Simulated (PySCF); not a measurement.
Species: C₆H₄F₃O (doublet state).
Bonds: F1–C2, C2–F3, C2–F4, C2–C5, C5–C6, C6–C7 (aromatic), C7–O8 (aromatic), O8–C9 (aromatic), C9–C10 (aromatic), C6–C10 (aromatic). Hydrogens: H11, H12 on C5; H13 on C9; H14 on C10.

Computed geometry: GFN2-xTB, gas phase. This method treats the open shell by occupation alone, without spin polarisation.

Question: What internal coordinates does the optimisation give?

Answer: 
```tsv
bond	length (bohr)
F1–C2, C2–F3, C2–F4	2.534
C2–C5	2.874
C5–C6	2.815
C6–C7	2.563
C7–O8	2.487
O8–C9	2.554
C9–C10	2.571
C6–C10	2.710
C5–H11, C5–H12	2.063
C9–H13	2.024
C10–H14	2.023
```

Bonds in one row agree within 0.02 bohr and their mean is given. A selection of angles:
```tsv
angle	degrees
F1–C2–F3	106.7
F1–C2–C5	112.7
F3–C2–F4	106.3
F4–C2–C5	111.6
C2–C5–C6	110.7
C5–C6–C7	129.6
C5–C6–C10	127.1
C7–C6–C10	103.3
C6–C7–O8	113.6
C7–O8–C9	106.4
O8–C9–C10	110.0
C6–C10–C9	106.7
```

Torsions: F1–C2–C5–C6 59° (synclinal); C2–C5–C6–C7 -104° (anticlinal). The mirror-image conformer, all signs reversed, is as good.

C10 (carbon bonded to 2 C and H) is planar (angles 128.1°, 125.2° and 106.7°, sum 360.0°, 0.00 Å off the plane of its three neighbours). The C–C distances run from 1.356 Å (C6–C7, aromatic) to 1.521 Å (C2–C5, drawn single), a spread of 0.165 Å. The 2 C–O bonds span 1.316 Å (C7–O8, aromatic) to 1.352 Å (O8–C9, aromatic), a spread of 0.036 Å. C6 (carbon bonded to 3 C) is planar (angles 129.6°, 127.1° and 103.3°, sum 360.0°, 0.01 Å off the plane of its three neighbours). The 5-membered ring C6–C7–O8–C9–C10 has internal angles of 103.3° to 113.6°; it is planar, 0.00 Å rms from its mean plane, widest ring torsion 1°. Of the pairs four or more bonds apart, F3···C10 is among the closest relative to their van der Waals radii: 3.09 Å, 98 % of the sum of Bondi's values. C9 (carbon bonded to C, O and H) is planar (angles 132.5°, 117.6° and 110.0°, sum 360.0°, 0.00 Å off the plane of its three neighbours).

Point group: C1 (no symmetry element, even within 0.4 Å). No frequency check.

Run time: the run behind this (14 atoms in its input) needed 65 s (wall time) on one thread (processor not recorded).
